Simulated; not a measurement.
Results of a calculation; reference values are marked as such.
Spin polarisation of the 6d2 shell in Th. Start: [Rn] 6d(up 1, down 1) 7s2; electrons of 6d are moved from spin down to spin up, other shells keep equal spins. Code: a radial shooting solver on a logarithmic mesh with Libxc functionals. Model: scalar-relativistic Kohn-Sham, PBEsol, spin-polarised, spherical densities, finite nucleus; Fermi nuclear charge, rms radius of each element as measured or else 0.836 A^(1/3) + 0.57 fm.

\begin{tabular}{lrrrr}
moment (Bohr magnetons) & E - E(0) (eV) & e(6d up) (eV) & e(6d down) (eV) & 7s down minus up (eV) \\ \hline
0 & 0.000 & -3.109 & -3.109 & 0.000 \\
0.5 & -0.028 & -3.217 & -2.990 & 0.185 \\
1 & -0.114 & -3.314 & -2.859 & 0.372 \\
1.5 & -0.256 & -3.400 & -2.715 & 0.560 \\
2 & -0.456 & -3.475 & -2.559 & 0.752 \\
\end{tabular}

At moment 2 the spin-polarisation energy is -0.456 eV and the 6d exchange splitting 0.916 eV, that is 0.458 eV per Bohr magneton; E = -I m^2/4 would give I = 0.456 eV.

Cost: 5 timed runs behind this took 0.3 to 0.37 s of wall time each (median 0.34 s), on one thread (processor not recorded).
